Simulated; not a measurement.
All-electron atom: the manganese ion Mn2+ in [Ar] 3d5.

Calculated with a radial shooting solver on a logarithmic mesh with Libxc functionals: scalar-relativistic Kohn-Sham, PBEsol, spin-polarised, spherical densities, point nucleus; open shells are filled with parallel spins first.

Energy parts (eV):
part                      energy
total                 -31470.160
kinetic                31815.092
electron-nucleus      -74765.139
Hartree                12858.688
exchange-correlation   -1378.802

Orbitals (lengths in bohr, moments of r in powers of bohr):
orbital  occ.  eigenvalue (eV)   <1/r>
1s down     1        -6439.630   24.91
1s up       1        -6439.613   24.91
2s up       1        -760.6462   5.295
2s down     1        -758.4381   5.306
2p up       3        -647.0848   5.195
2p down     3        -645.4050   5.206
3s up       1        -105.0706   1.660
3s down     1         -99.7927   1.652
3p up       3         -73.9137   1.522
3p down     3         -68.7069   1.513
3d up       5         -25.8564   1.173
3d down     0         -20.9697   1.135
4s up       0         -19.9034  0.5167
4p up       0         -14.1620  0.4295

The highest occupied level is 3d up at -25.856 eV. The density falls to 0.001 e/bohr^3 at r = 3.04 bohr. For comparison, the ionisation energy in NIST's Atomic Spectra Database is 33.67 eV (measured). In exact Kohn-Sham theory the highest level is minus the ionisation energy, but local and semilocal functionals leave it too shallow, through self-interaction and a potential that decays too fast; potentials with the right tail come closer. Spin moment in Bohr magnetons: 5.

The calculation behind this took 0.17 s of wall time on one thread (processor not recorded).
